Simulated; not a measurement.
Kinetic energies: the exact non-interacting value of the Kohn-Sham orbitals and orbital-free approximations, as 100 (|E| - |E exact|)/|E exact|, negative where the magnitude is too small. Species: Ca [Ar] 4s2; No+ [Rn] 5f14 7s1. All-electron calculation, non-relativistic Kohn-Sham, exchange-only B88, spin-polarised, spherical densities, point nucleus. Program: a radial shooting solver on a logarithmic mesh with Libxc functionals. Every spin shell is full or empty, so the densities are truly spherical. Functionals are evaluated on that one density, not self-consistently.

functional	Ca	No+
exact (hartree)	676.753	32789.7
Thomas-Fermi	-6.95	-4.26
von Weizsacker	-43.36	-67.39
TF + vW/5	+4.38	+2.26
LC94	+0.08	+0.04
APBEK	+0.20	+0.06
revAPBEK	+0.51	+0.18
Thakkar	-0.21	-0.84
Pearson	-1.41	-0.76
LKT	+27.90	+14.53
PG1	+22.40	+11.30
DePristo-Kress	+0.01	-0.20
Ernzerhof	-0.14	-0.45

Cost: of two timed runs behind this, the shorter needed 0.22 s of wall time and the longer 0.5 s, on one thread (processor not recorded).
